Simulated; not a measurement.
`O[SiH2][SnH2][SiH3]` + `C=[C]([AlH2])S` → `[SiH3][SnH2][SH]` + `C=[C]([AlH2])[SiH2]O`  (redistribution)

Gas-phase electronic energies from the program, PBE0-D4/def2-TZVP geometries. CBS: MP2 limit from def2 TZ/QZ plus the TZ coupled-cluster correction, frozen cores. Functionals use def2-TZVPP. def2 core potentials past Kr. For Sn outer-core shells are correlated without core-valence functions, which leaves a few kJ/mol of doubt a bond. Each species was taken in one conformer, which may not be the lowest.

**Question.** Is it downhill or uphill in electronic energy at CCSD(T)/CBS, and by how much? (Estimate.)

**Answer.** The program gave: Downhill: ΔE = -20.0 kcal/mol.

**Question.** What do these levels give: PBE0-D4, ωB97X-V, B2PLYP, CCSD/def2-TZVPP, CCSD(T)/def2-TZVPP, MP2/def2-QZVPP? (Estimate.)

**Answer.** The program gave: PBE0-D4 -17.2, ωB97X-V -19.6, B2PLYP -19.6, CCSD/def2-TZVPP -20.6, CCSD(T)/def2-TZVPP -20.0, MP2/def2-QZVPP -20.5 kcal/mol.

Largest T1 diagnostic among the species: 0.013.

In def2-TZVPP, CCSD(T) changes the Hartree–Fock value by +4.6 kcal/mol (the triples alone add +0.7 kcal/mol) and MP2 changes it by +4.1 kcal/mol. From PBE to PBE0 (25 % exact exchange), in def2-TZVPP and without D4, ΔE moves by −2.1 kcal/mol.

Wall-clock times of runs on species here (9 to 12 atoms): PBE0-D4/def2-TZVPP single point (4 runs), 3.1 to 6 s each; PBE0-D4/def2-TZVP vibrational analysis (3 runs), 2 to 5.4 min each. They ran on 2 to 4 threads of various AMD EPYC, Arm Neoverse and Intel Xeon processors (where recorded). Some hosts were shared, so the times are rough. The program was a development build.
